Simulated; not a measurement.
Consider the redistribution: `C[O][Al]([O]C)[O]C` + `OB(S)Cl` → `C[O][Al]([Cl])[O]C` + `COB(O)S`.

Calculated with an electronic-structure code (gas phase, PBE0-D4/def2-TZVP geometries, no zero-point term in ΔE). CBS: MP2 limit from def2 TZ/QZ plus the TZ coupled-cluster correction, frozen cores. This one scheme is used for every species. Each species was taken in one conformer, which may not be the lowest.

`C[O][Al]([O]C)[O]C`:

```xyz
16

C    -0.717   -0.482    2.702
O     0.030   -0.676    1.535
Al    0.000    0.000    0.000
O     1.093   -0.514   -1.164
C     2.127   -1.456   -1.185
O    -1.123    1.190   -0.371
C    -1.410    1.938   -1.517
H    -0.060   -0.170    3.521
H    -1.495    0.280    2.580
H    -1.201   -1.419    2.998
H     2.244   -1.972   -0.224
H     1.932   -2.210   -1.954
H     3.076   -0.967   -1.426
H    -0.753    1.686   -2.358
H    -1.298    3.007   -1.306
H    -2.445    1.764   -1.830
```

`OB(S)Cl`:

```xyz
6

O     0.207   -0.947    0.613
B    -0.228   -0.001   -0.244
S     0.441    1.670   -0.219
Cl   -1.483   -0.364   -1.438
H    -0.231   -1.795    0.495
H     1.294    1.436    0.793
```

`C[O][Al]([Cl])[O]C`:

```xyz
12

C     0.264    1.935   -1.486
O     0.218    0.817   -0.646
Al   -0.981   -0.009    0.178
Cl   -2.965    0.615    0.060
O    -0.613   -1.345    1.108
C     0.565   -2.037    1.417
H     0.925    2.696   -1.060
H    -0.725    2.386   -1.636
H     0.662    1.650   -2.465
H     0.722   -2.034    2.500
H     1.447   -1.597    0.940
H     0.480   -3.078    1.090
```

`COB(O)S`:

Cartesian coordinates in Å:
```
C -0.871 0.970 0.931
O -0.370 -0.331 0.707
B 0.409 -0.632 -0.363
O 0.861 -1.905 -0.524
S 0.862 0.643 -1.591
H -1.514 1.291 0.106
H -0.057 1.691 1.047
H -1.458 0.947 1.848
H 0.555 -2.477 0.186
H 1.584 -0.197 -2.347
```

| species | MP2/def2-QZVPP energy (Eh) |
| --- | --- |
| `C[O][Al]([O]C)[O]C` | -587.07025 |
| `OB(S)Cl` | -958.73475 |
| `C[O][Al]([Cl])[O]C` | -931.85973 |
| `COB(O)S` | -613.97362 |

Work out ΔE.

ΔE = (-931.85973) + (-613.97362) − (-587.07025) − (-958.73475) = -0.02835 Eh = -74.4 kJ/mol. CCSD(T)/CBS gives -77.1 kJ/mol.

Largest T1 diagnostic among the species: 0.012.

In def2-TZVPP, CCSD(T) changes the Hartree–Fock value by +9.0 kJ/mol (the triples alone add +1.0 kJ/mol) and MP2 changes it by +11.0 kJ/mol. From PBE to PBE0 (25 % exact exchange), in def2-TZVPP and without D4, ΔE moves by −5.0 kJ/mol.

Wall times of runs on species here (6 to 16 atoms): PBE0-D4/def2-TZVPP single point (4 runs), 2.7 to 8 s each on 2 threads, plus one NVIDIA H100 GPU for 2 of the runs; CCSD(T)/def2-TZVPP single point (4 runs), 9.5 to 38 s each on 2 threads, plus one NVIDIA H100 GPU for 3 of the runs; CCSD(T)/def2-QZVPP single point, 25 s on one NVIDIA H100 GPU, with 2 threads; PBE0-D4/def2-TZVP vibrational analysis (2 runs), 72 s to 3.6 min each on 2 threads, plus one NVIDIA H100 GPU for one of the runs. The processor was AMD EPYC 7R13 (where recorded). Some hosts and some GPUs were shared with other jobs. The program was a development build.
